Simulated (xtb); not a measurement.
xtb input (GFN2-xTB):

```bash
xtb mol.xyz --gfn 2 --sp --chrg 1 --uhf 1
```
mol.xyz:
```
2

I     -0.00000000    -0.00000000    -1.30342046
I      0.00000000     0.00000000     1.30342046
```

Output:

```
-----------------------------------------------------------
     |                   =====================                   |
     |                           x T B                           |
     |                   =====================                   |
     |                         S. Grimme                         |
     |          Mulliken Center for Theoretical Chemistry        |
     |                    University of Bonn                     |
      -----------------------------------------------------------

   xtb is free software: you can redistribute it and/or modify it under
   the terms of the GNU Lesser General Public License as published by
   the Free Software Foundation, either version 3 of the License, or
   (at your option) any later version.

   xtb is distributed in the hope that it will be useful,
   but WITHOUT ANY WARRANTY; without even the implied warranty of
   MERCHANTABILITY or FITNESS FOR A PARTICULAR PURPOSE.  See the
   GNU Lesser General Public License for more details.

   Cite this work as:
   * C. Bannwarth, E. Caldeweyher, S. Ehlert, A. Hansen, P. Pracht,
     J. Seibert, S. Spicher, S. Grimme, WIREs Comput. Mol. Sci., 2020, 11,
     e01493. DOI: 10.1002/wcms.1493

   for GFN2-xTB:
   * C. Bannwarth, S. Ehlert and S. Grimme., J. Chem. Theory Comput., 2019,
     15, 1652-1671. DOI: 10.1021/acs.jctc.8b01176
   for GFN1-xTB:
   * S. Grimme, C. Bannwarth, P. Shushkov, J. Chem. Theory Comput., 2017,
     13, 1989-2009. DOI: 10.1021/acs.jctc.7b00118
   for GFN0-xTB:
   * P. Pracht, E. Caldeweyher, S. Ehlert, S. Grimme, ChemRxiv, 2019, preprint.
     DOI: 10.26434/chemrxiv.8326202.v1
   for GFN-FF:
   * S. Spicher and S. Grimme, Angew. Chem. Int. Ed., 2020, 59, 15665-15673.
     DOI: 10.1002/anie.202004239

   for ALPB and GBSA implicit solvation:
   * S. Ehlert, M. Stahn, S. Spicher, S. Grimme, J. Chem. Theory Comput.,
     2021, 17, 4250-4261. DOI: 10.1021/acs.jctc.1c00471

   for ddCOSMO and CPCM-X implicit solvation:
   * M. Stahn, S. Ehlert, S. Grimme, J. Phys. Chem. A,
     2023, XX, XXXX-XXXX. DOI: 10.1021/acs.jpca.3c04382

   for DFT-D4:
   * E. Caldeweyher, C. Bannwarth and S. Grimme, J. Chem. Phys., 2017,
     147, 034112. DOI: 10.1063/1.4993215
   * E. Caldeweyher, S. Ehlert, A. Hansen, H. Neugebauer, S. Spicher,
     C. Bannwarth and S. Grimme, J. Chem. Phys., 2019, 150, 154122.
     DOI: 10.1063/1.5090222
   * E. Caldeweyher, J.-M. Mewes, S. Ehlert and S. Grimme, Phys. Chem. Chem. Phys.
     2020, 22, 8499-8512. DOI: 10.1039/D0CP00502A

   for sTDA-xTB:
   * S. Grimme and C. Bannwarth, J. Chem. Phys., 2016, 145, 054103.
     DOI: 10.1063/1.4959605

   in the mass-spec context:
   * V. Asgeirsson, C. Bauer and S. Grimme, Chem. Sci., 2017, 8, 4879.
     DOI: 10.1039/c7sc00601b
   * J. Koopman and S. Grimme, ACS Omega 2019, 4, 12, 15120-15133.
     DOI: 10.1021/acsomega.9b02011

   for metadynamics refer to:
   * S. Grimme, J. Chem. Theory Comput., 2019, 155, 2847-2862
     DOI: 10.1021/acs.jctc.9b00143

   for SPH calculations refer to:
   * S. Spicher and S. Grimme, J. Chem. Theory Comput., 2021, 17, 1701-1714
     DOI: 10.1021/acs.jctc.0c01306

   for ONIOM refer to:
   * C. Plett, A. Katbashev, S. Ehlert, S. Grimme, M. Bursch,
     Phys. Chem. Chem. Phys., 2023, 25, 17860-17868. DOI: 10.1039/D3CP02178E

   for DIPRO refer to:
   * J. Kohn, N. Gildemeister, S. Grimme, D. Fazzi, A. Hansen,
     J. Chem. Phys., 2023, just accepted.

   for PTB refer to:
   * S. Grimme, M. Mueller, A. Hansen, J. Chem. Phys., 2023, 158, 124111.
     DOI: 10.1063/5.0137838

   with help from (in alphabetical order)
   P. Atkinson, C. Bannwarth, F. Bohle, G. Brandenburg, E. Caldeweyher
   M. Checinski, S. Dohm, S. Ehlert, S. Ehrlich, I. Gerasimov, C. Hölzer
   A. Katbashev, J. Kohn, J. Koopman, C. Lavigne, S. Lehtola, F. März, M. Müller,
   F. Musil, H. Neugebauer, J. Pisarek, C. Plett, P. Pracht, F. Pultar,
   J. Seibert, P. Shushkov, S. Spicher, M. Stahn, M. Steiner, T. Strunk,
   J. Stückrath, T. Rose, and J. Unsleber

   ID    Z sym.   atoms
    1   53 I      1, 2

           -------------------------------------------------
          |                Calculation Setup                |
           -------------------------------------------------

           -------------------------------------------------
          |                 G F N 2 - x T B                 |
           -------------------------------------------------

        Reference                      10.1021/acs.jctc.8b01176
      * Hamiltonian:
        H0-scaling (s, p, d)           1.850000    2.230000    2.230000
        zeta-weighting                 0.500000
      * Dispersion:
        s8                             2.700000
        a1                             0.520000
        a2                             5.000000
        s9                             5.000000
      * Repulsion:
        kExp                           1.500000    1.000000
        rExp                           1.000000
      * Coulomb:
        alpha                          2.000000
        third order                    shell-resolved
        anisotropic                    true
        a3                             3.000000
        a5                             4.000000
        cn-shift                       1.200000
        cn-exp                         4.000000
        max-rad                        5.000000

          ...................................................
          :                      SETUP                      :
          :.................................................:
          :  # basis functions                  20          :
          :  # atomic orbitals                  18          :
          :  # shells                            6          :
          :  # electrons                        13          :
          :  max. iterations                   250          :
          :  Hamiltonian                  GFN2-xTB          :
          :  restarted?                      false          :
          :  GBSA solvation                  false          :
          :  PC potential                    false          :
          :  electronic temp.          300.0000000     K    :
          :  accuracy                    1.0000000          :
          :  -> integral cutoff          0.2500000E+02      :
          :  -> integral neglect         0.1000000E-07      :
          :  -> SCF convergence          0.1000000E-05 Eh   :
          :  -> wf. convergence          0.1000000E-03 e    :
          :  Broyden damping             0.4000000          :
          :  net charge                          1          :
          :  unpaired electrons                  1          :
          ...................................................

 iter      E             dE          RMSdq      gap      omega  full diag
   1     -7.0986568 -0.709866E+01  0.131E+01    3.14       0.0  T
   2     -7.0993590 -0.702220E-03  0.643E+00    3.08       1.0  T
   3     -7.0997203 -0.361252E-03  0.117E+00    3.05       1.0  T
   4     -7.0997860 -0.656672E-04  0.258E-01    3.04       1.0  T
   5     -7.0997869 -0.914661E-06  0.873E-02    3.04       1.0  T
   6     -7.0997870 -0.121723E-06  0.211E-03    3.03      33.5  T
   7     -7.0997870 -0.284608E-10  0.222E-04    3.03     319.0  T
   8     -7.0997870 -0.603961E-13  0.156E-05    3.03    4528.9  T

   *** convergence criteria satisfied after 8 iterations ***

         #    Occupation            Energy/Eh            Energy/eV
      -------------------------------------------------------------
         1        2.0000           -1.0465960             -28.4793
         2        2.0000           -1.0419705             -28.3535
         3        2.0000           -0.8054251             -21.9167
         4        2.0000           -0.7612517             -20.7147
         5        2.0000           -0.7612517             -20.7147
         6        1.5000           -0.7117640             -19.3681
         7        1.5000           -0.7117640             -19.3681 (HOMO)
         8                         -0.6002340             -16.3332 (LUMO)
         9                         -0.3309597              -9.0059
        10                         -0.3309597              -9.0059
        11                         -0.3213918              -8.7455
        12                         -0.3213918              -8.7455
       ...                                ...                  ...
        18                          0.6308534              17.1664
      -------------------------------------------------------------
                  HL-Gap            0.1115300 Eh            3.0349 eV
             Fermi-level           -0.6838815 Eh          -18.6094 eV

 SCC (total)                   0 d,  0 h,  0 min,  0.006 sec
 SCC setup                      ...        0 min,  0.000 sec (  3.031%)
 Dispersion                     ...        0 min,  0.000 sec (  0.971%)
 classical contributions        ...        0 min,  0.000 sec (  0.522%)
 integral evaluation            ...        0 min,  0.001 sec ( 21.896%)
 iterations                     ...        0 min,  0.003 sec ( 48.298%)
 molecular gradient             ...        0 min,  0.001 sec ( 18.954%)
 printout                       ...        0 min,  0.000 sec (  5.736%)

         :::::::::::::::::::::::::::::::::::::::::::::::::::::
         ::                     SUMMARY                     ::
         :::::::::::::::::::::::::::::::::::::::::::::::::::::
         :: total energy              -7.087850877755 Eh    ::
         :: gradient norm              0.007278491252 Eh/a0 ::
         :: HOMO-LUMO gap              3.034884985849 eV    ::
         ::.................................................::
         :: SCC energy                -7.099786998232 Eh    ::
         :: -> isotropic ES            0.139124478990 Eh    ::
         :: -> anisotropic ES          0.003878159649 Eh    ::
         :: -> anisotropic XC         -0.001172798128 Eh    ::
         :: -> dispersion             -0.001180822717 Eh    ::
         :: repulsion energy           0.011936120477 Eh    ::
         :: add. restraining           0.000000000000 Eh    ::
         :: total charge               1.000000000000 e     ::
         :::::::::::::::::::::::::::::::::::::::::::::::::::::

           -------------------------------------------------
          |                Property Printout                |
           -------------------------------------------------

    * Orbital Energies and Occupations

         #    Occupation            Energy/Eh            Energy/eV
      -------------------------------------------------------------
         1        2.0000           -1.0465960             -28.4793
         2        2.0000           -1.0419705             -28.3535
         3        2.0000           -0.8054251             -21.9167
         4        2.0000           -0.7612517             -20.7147
         5        2.0000           -0.7612517             -20.7147
         6        1.5000           -0.7117640             -19.3681
         7        1.5000           -0.7117640             -19.3681 (HOMO)
         8                         -0.6002340             -16.3332 (LUMO)
         9                         -0.3309597              -9.0059
        10                         -0.3309597              -9.0059
        11                         -0.3213918              -8.7455
        12                         -0.3213918              -8.7455
        13                         -0.3082196              -8.3871
        14                         -0.3082196              -8.3871
        15                         -0.2512810              -6.8377
        16                         -0.1958711              -5.3299
        17                         -0.1958711              -5.3299
        18                          0.6308534              17.1664
      -------------------------------------------------------------
Note: The following floating-point exceptions are signalling: IEEE_DENORMAL
normal termination of xtb
                  HL-Gap            0.1115300 Eh            3.0349 eV
             Fermi-level           -0.6838815 Eh          -18.6094 eV

     #   Z          covCN         q      C6AA      α(0)
     1  53 I        0.978     0.500   337.427    31.710
     2  53 I        0.978     0.500   337.427    31.710

 Mol. C6AA /au·bohr⁶  :       1349.709738
 Mol. C8AA /au·bohr⁸  :     123970.173206
 Mol. α(0) /au        :         63.420176

Wiberg/Mayer (AO) data.
largest (>0.10) Wiberg bond orders for each atom

 ---------------------------------------------------------------------------
     #   Z sym  total        # sym  WBO       # sym  WBO       # sym  WBO
 ---------------------------------------------------------------------------
     1  53 I    1.519 --     2 I    1.519
     2  53 I    1.519 --     1 I    1.519
 ---------------------------------------------------------------------------

Topologies differ in total number of bonds
Writing topology from bond orders to xtbtopo.mol

molecular dipole:
                 x           y           z       tot (Debye)
 q only:        0.000       0.000       0.000
   full:       -0.000      -0.000       0.000       0.000
molecular quadrupole (traceless):
                xx          xy          yy          xz          yz          zz
 q only:       -3.033       0.000      -3.033       0.000       0.000       6.067
  q+dip:       -0.824       0.000      -0.824      -0.000       0.000       1.648
   full:       -1.599       0.000      -1.599      -0.000       0.000       3.198

           -------------------------------------------------
          | TOTAL ENERGY               -7.087850877755 Eh   |
          | GRADIENT NORM               0.007278491252 Eh/α |
          | HOMO-LUMO GAP               3.034884985849 eV   |
           -------------------------------------------------

------------------------------------------------------------------------
------------------------------------------------------------------------
 total:
 SCF:
```
